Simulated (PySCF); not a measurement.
Gas-phase reaction: In(CH3)3 + 2 C3H3 (propargyl) = InCH3 + 2 C4H6 (cyclic)

Computed with PySCF and rigid-rotor harmonic-oscillator thermochemistry at 1 bar. † marks an energy on the PBE0/def2-TZVP geometry and frequencies; other levels use their own. MP2 freezes the core. Open shells (unrestricted): C3H3 (propargyl) (multiplicity 2); the rest are closed-shell singlets. In: scalar-relativistic def2 core potential, no spin-orbit coupling. InCH3: computed as isolated molecules; such fragments, hydroxides, amides, oligomers or adducts are transient or little studied in the gas. MP2 isn't extrapolated to the basis-set limit. Warning, spin contamination: C3H3 (propargyl) (HF/def2-TZVP†, MP2/def2-SVP†).

PBE0/def2-TZVP gives ΔH°(298 K) = -311 kJ.

### Question
What do ωB97M-V/def2-TZVP†, HF/def2-TZVP†, MP2/def2-SVP† give?

### Answer
ωB97M-V/def2-TZVP†: -300 kJ; HF/def2-TZVP†: -166 kJ; MP2/def2-SVP†: -390 kJ. For scale, ΔH°(298 K) is -311 kJ at this level, -300 kJ at ωB97M-V/def2-TZVP†, and runs from -390 to -166 kJ over the 15 levels computed († marks an energy on the PBE0/def2-TZVP geometry).
